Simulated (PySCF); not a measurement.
**Orbital picture of ThF**

PBE0 at R = 2.049 Å; PySCF, spin-free X2C with a Gaussian nucleus, basis sets Th ANO-RCC-VDZP, F ANO-RCC-VDZP. State: doublet, about 0.2 electrons in the 5f shell (Mulliken). Only the outer orbitals are listed, counted within each symmetry.

```json
{"spin": "α", "orbital": "9π", "occ.": "1", "ε (eV)": "-25.69", "on Th (%)": "100", "main shells (%)": "100 Th p"}
{"spin": "α", "orbital": "9π", "occ.": "1", "ε (eV)": "-25.69", "on Th (%)": "100", "main shells (%)": "100 Th p"}
{"spin": "α", "orbital": "17σ", "occ.": "1", "ε (eV)": "-25.10", "on Th (%)": "86", "main shells (%)": "85 Th p, 11 F s"}
{"spin": "α", "orbital": "18σ", "occ.": "1", "ε (eV)": "-12.49", "on Th (%)": "16", "main shells (%)": "83 F p"}
{"spin": "α", "orbital": "10π", "occ.": "1", "ε (eV)": "-12.40", "on Th (%)": "9", "main shells (%)": "91 F p"}
{"spin": "α", "orbital": "10π", "occ.": "1", "ε (eV)": "-12.40", "on Th (%)": "9", "main shells (%)": "91 F p"}
{"spin": "α", "orbital": "19σ", "occ.": "1", "ε (eV)": "-5.03", "on Th (%)": "100", "main shells (%)": "87 Th s, 11 Th d"}
{"spin": "α", "orbital": "5δ", "occ.": "1", "ε (eV)": "-4.53", "on Th (%)": "100", "main shells (%)": "100 Th d"}
{"spin": "α", "orbital": "5δ", "occ.": "0", "ε (eV)": "-2.12", "on Th (%)": "100", "main shells (%)": "100 Th d"}
{"spin": "α", "orbital": "11π", "occ.": "0", "ε (eV)": "-1.81", "on Th (%)": "98", "main shells (%)": "81 Th d, 11 Th p"}
{"spin": "α", "orbital": "11π", "occ.": "0", "ε (eV)": "-1.81", "on Th (%)": "98", "main shells (%)": "81 Th d, 11 Th p"}
{"spin": "β", "orbital": "9π", "occ.": "1", "ε (eV)": "-25.08", "on Th (%)": "100", "main shells (%)": "100 Th p"}
{"spin": "β", "orbital": "9π", "occ.": "1", "ε (eV)": "-25.08", "on Th (%)": "100", "main shells (%)": "100 Th p"}
{"spin": "β", "orbital": "17σ", "occ.": "1", "ε (eV)": "-25.03", "on Th (%)": "86", "main shells (%)": "85 Th p, 10 F s"}
{"spin": "β", "orbital": "18σ", "occ.": "1", "ε (eV)": "-12.49", "on Th (%)": "16", "main shells (%)": "83 F p"}
{"spin": "β", "orbital": "10π", "occ.": "1", "ε (eV)": "-12.41", "on Th (%)": "8", "main shells (%)": "92 F p"}
{"spin": "β", "orbital": "10π", "occ.": "1", "ε (eV)": "-12.41", "on Th (%)": "8", "main shells (%)": "92 F p"}
{"spin": "β", "orbital": "19σ", "occ.": "1", "ε (eV)": "-4.51", "on Th (%)": "100", "main shells (%)": "91 Th s"}
{"spin": "β", "orbital": "5δ", "occ.": "0", "ε (eV)": "-1.89", "on Th (%)": "100", "main shells (%)": "100 Th d"}
{"spin": "β", "orbital": "11π", "occ.": "0", "ε (eV)": "-1.62", "on Th (%)": "98", "main shells (%)": "80 Th d, 12 Th p"}
{"spin": "β", "orbital": "11π", "occ.": "0", "ε (eV)": "-1.62", "on Th (%)": "98", "main shells (%)": "80 Th d, 12 Th p"}
```

**Question.** Which are the highest filled and the lowest empty level, where do they sit, and how wide is the gap?

**Answer.** Highest filled β 19σ at -4.51 eV (in %: 91 Th s); lowest empty α 5δ at -2.12 eV (in %: 100 Th d); the gap at PBE0 is 2.39 eV.

The bond order (Mayer) is 1.07, the ⟨S²⟩ is 0.790 and the charge on Th (Mulliken, basis-dependent) is 0.39. The charge on Th (Löwdin, basis-dependent) is 0.03. The dipole moment (positive dipole means Th(−)F(+)) is -1.87 D. The polarisability along the bond is 111.0 bohr³ and the polarisability across the bond is 138.5 bohr³.

These are scalar-relativistic numbers at best; spin–orbit coupling would shift them, the dissociation energy most. The state is the lowest single determinant that the PBE0 search found; with open d or f shells the true ground state can be another one.
